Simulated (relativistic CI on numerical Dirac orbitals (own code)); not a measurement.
A reference radial Dirac CI calculation of Pu gave the lowest total energy -29586.64073 Ha in 25 SCF steps, from this input:

```
atom Pu  Z=94  charge=0  electrons=94
nucleus A=244  rms_radius_fm=5.8948
hamiltonian dirac-coulomb  breit=on  qed=on  c_scale=1
orbitals kli  potential=per-configuration
slater_scale 1
correlation none
mixing on
grid step=0.0125 r_max=323.6
scf mixing=0.4 start=green max_iterations=150 tolerance=2e-08 node_fill=0.05
configurations
  [Rn] 5f6 7s2
end
```

One setting was then changed (and the iteration limit cut to 100), and the output read:

```
SCF 1: [Rn] 5f6 7s2
 iter      energy (Ha)   residual   last orbital (Ha)
    1    -29638.126547   1.95e+00     -0.21951
    2    -29643.393320   1.61e+00     -0.17207
    3    -29654.017105   7.52e-01     -0.34712
    4    -29655.564618   2.87e-01     -0.33714
    5    -29655.609550   2.59e-01     -0.33745
    6    -29655.757534   1.33e-01     -0.33270
    7    -29655.790948   1.98e-02     -0.33284
orbital energies (Ha): 5d3/2 -4.2380  5d5/2 -3.8990  6s -1.9682  6p1/2 -1.2791  6p3/2 -0.9183  7s -0.3328  5f5/2 -0.2695  5f7/2 -0.2337
configuration averages (Ha): Dirac-Coulomb, Breit, QED
  5f6                         -29655.790948   40.665009   28.745434
levels: no., configuration, term, J, E (cm-1), weight
   1 5f6                    7F   0                0.0  0.63
   2 5f6                    7F   1             1532.8  0.75
   3 5f6                    7F   2             3374.6  0.85
   4 5f6                    7F   3             5215.7  0.90
   5 5f6                    7F   4             6968.9  0.90
   6 5f6                    7F   5             8586.2  0.87
   7 5f6                    7F   6             9964.4  0.79
   8 5f6                    3P   0            11422.8  0.33
   9 5f6                    5D   1            15202.1  0.59
  10 5f6                    5L   6            18231.1  0.54
  11 5f6                    5D   2            19135.8  0.77
  12 5f6                    5L   7            21288.8  0.74
  13 5f6                    5G   2            21295.7  0.62
  14 5f6                    5G   3            21899.6  0.44
lowest total energy -29586.626252 Ha
end: converged
```

Task: Which setting was changed?
A. Breit term
B. SCF tolerance
C. charge
D. speed of light

Result: B. The SCF tolerance 0.05. This setting is bad on purpose; its numbers may not be properties of the ion.
